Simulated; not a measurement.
All-electron atom: Rn LVIII in [Ar] 3d10 4s1. Method: Dirac Kohn-Sham, PBE, spin-unpolarised, spherical densities, point nucleus; computed with a radial shooting solver on a logarithmic mesh with Libxc functionals.

Spin-orbit splittings of the eigenvalues, e(l+1/2) - e(l-1/2), with zeta = 2 splitting/(2l+1) and mean radii in bohr:

\begin{tabular}{lrrrrr}
shell & occ. & splitting (eV) & zeta (eV) & <r> j=l-1/2 & <r> j=l+1/2 \\ \hline
2p & 6 & 2767 & 1845 & 0.05089 & 0.06026 \\
3p & 6 & 656.0 & 437.4 & 0.1499 & 0.1656 \\
3d & 10 & 140.0 & 55.99 & 0.1428 & 0.1476 \\
\end{tabular}

Cost: the run behind this took 0.12 s of wall time on one thread (processor not recorded).
